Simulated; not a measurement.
Someone proposes this structure and relaxes it. C3H10Ga2 (intended: SMILES C[C@H]([GaH2])[CH2][GaH2]), all coordinates scaled by 0.85.

```xyz
15

C     -0.4225     1.1948     0.1844
C     -0.6696     0.0478    -0.3463
Ga    -0.9884    -1.1288     0.7650
C      0.3924    -0.2556    -1.0404
Ga     1.6612    -0.3020     0.0698
H     -0.9612     1.8369    -0.2818
H     -0.7310     1.2511     1.0762
H      0.4731     1.4597     0.0927
H     -1.3758     0.0891    -0.9704
H     -2.3231    -1.6086     0.8644
H     -0.4937    -0.9949     1.9747
H      0.3003    -1.0885    -1.4725
H      0.5938     0.4241    -1.6629
H      1.8200    -1.3933     0.8076
H      2.7244     0.4683    -0.0605
```
Charge 0, spin multiplicity 1.

**Question.** Does this structure survive relaxation with PBE0/def2-TZVP, restricted as run, and what comes out?

**Answer.** After 58 energy evaluations the energy has fallen by 297.0 kcal/mol and it rearranges. Against the start: Newly counted as bonds: Ga3–H14 (2.82 → 1.78 Å), Ga5–H10 (4.27 → 1.78 Å). The end point (C1): minimum.

Final geometry:
```xyz
15

C     -0.9836     1.7476     0.0166
C     -0.7155     0.2703    -0.2315
Ga    -0.3218    -0.8586     1.3799
C      0.4905     0.0078    -1.1558
Ga     1.5067    -1.4604    -0.2773
H     -1.1627     2.2805    -0.9245
H     -1.8575     1.9047     0.6551
H     -0.1314     2.2332     0.5023
H     -1.6060    -0.1807    -0.6830
H      0.0904    -2.2999     0.3996
H     -0.8239    -1.2435     2.8062
H      0.1960    -0.2165    -2.1839
H      1.1399     0.8881    -1.1945
H      1.4493    -0.6605     1.3248
H      2.7296    -2.4121    -0.4339
```

On the way the run lingered on a plateau 10.3 kcal/mol above its end. Bonds are judged by distance (1.2 times the sum of covalent radii, 1.32 for bridging hydrogen, 1.5 where pieces are held stiffly; atoms across a flat four-ring of two O, N, S or halogen bridges, and doubly bridged s-block atoms, are not joined).
